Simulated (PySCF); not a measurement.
## AtO: one state, many levels of theory

State: ²Π (doublet), unpaired electrons π ↑. Set-up: PySCF, scalar-relativistic core potentials, basis sets At cc-pVDZ-PP with ECP60, O cc-pVDZ. De refers to At + O in their high-spin ground configurations, without counterpoise correction. The functionals are run spin-unrestricted. A positive dipole means At(−)O(+).

```csv
Level,Re (Å),ωe (cm⁻¹),De (eV),μ (D)
ROHF,2.080,604,-0.52,-2.58
ROHF-MP2,2.092,539,1.17,n/a
ROHF-SCS-MP2,2.105,526,1.12,n/a
ROHF-CCSD,2.086,531,1.17,n/a
ROHF-CCSD(T),2.093,515,1.34,n/a
PBE,2.054,590,2.59,-2.83
PW91,2.053,592,2.62,-2.83
TPSS,2.057,585,2.29,-2.73
r²SCAN,2.050,585,2.09,-2.72
PBE0,2.044,584,1.85,-2.67
BHandHLYP,2.063,563,1.21,-2.52
ωB97X,2.046,570,1.70,-2.72
```

The bond length runs from 2.044 Å (PBE0) to 2.105 Å (ROHF-SCS-MP2). De spans -0.52 eV (ROHF, mean field) to 2.62 eV (PW91, GGA). Correlation at CCSD(T) changes the Hartree–Fock bond energy by +1.86 eV; the triples alone change it by +0.17 eV.

Correlated steps freeze 5 core orbitals. Correlated levels converge slowly with the basis: in double zeta they bind strong bonds too weakly, by up to about 1 eV, and carry superposition errors of some tenths. These are scalar-relativistic numbers at best; spin–orbit coupling would shift them, the dissociation energy most. A negative De means that the minimum lies above the separated atoms at that level. The state is the lowest determinant that a PBE0 search found; another state may lie lower at other levels.
